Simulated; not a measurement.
Total energies of SiHMe2I (C₂H₇ISi) from the program at r2SCAN-D4/def2-TZVP, gas phase (1 Eh = 27.2114 eV = 2625.5 kJ/mol). The reference geometry is relaxed at PBE-D4/def2-SVP.

Cartesian coordinates in Å:
```
Si 0.595 -0.085 -0.297
H 1.927 0.614 -0.280
C -0.746 1.054 -0.965
H -0.491 1.418 -1.979
H -0.862 1.933 -0.296
H -1.719 0.525 -1.019
C 0.177 -0.763 1.409
H 0.970 -1.446 1.772
H -0.780 -1.322 1.385
H 0.077 0.074 2.133
I 0.852 -2.003 -1.864
```

| state | geometry | energy (Eh) |
| --- | --- | --- |
| charge 0 singlet | reference | -667.77105 |
| charge 1 doublet | reference | -667.42602 |
| free Si atom (triplet) | – | -289.34121 |
| free H atom (doublet) | – | -0.49993 |
| free C atom (triplet) | – | -37.83292 |
| free I atom (doublet) | – | -297.79508 |

In the def2 sets I takes a core potential; there is no spin–orbit coupling.

(1) Work out the vertical ionisation energy to the doublet.

(2) What is the binding energy per atom against free atoms?

(1) E(charge 1 doublet) − E(charge 0 singlet) = -667.42602 − (-667.77105) = 0.34503 Eh = 9.39 eV. For comparison, −ε of the highest occupied level is 6.54 eV at this level, 2.85 eV less.

(2) Atoms: 1 × (-289.34121) + 7 × (-0.49993) + 2 × (-37.83292) + 1 × (-297.79508) = -666.30164 Eh. Binding: -666.30164 − (-667.77105) = 1.46941 Eh = 39.98 eV, or 3.63 eV for each of 11 atoms (no zero-point energy, no counterpoise term).

Of two timed runs behind this (r2SCAN-D4/def2-TZVP single point; inputs of 11 atoms), the shorter took 3.7 s of wall time and the longer 16 s, on 4 threads of Arm Neoverse V1. Launch command: `dft run in.yaml --threads 4 --pin off --events-out ev --progress --plain --max-ram 3916MiB`. The hosts were shared with other jobs. The program was a development build.
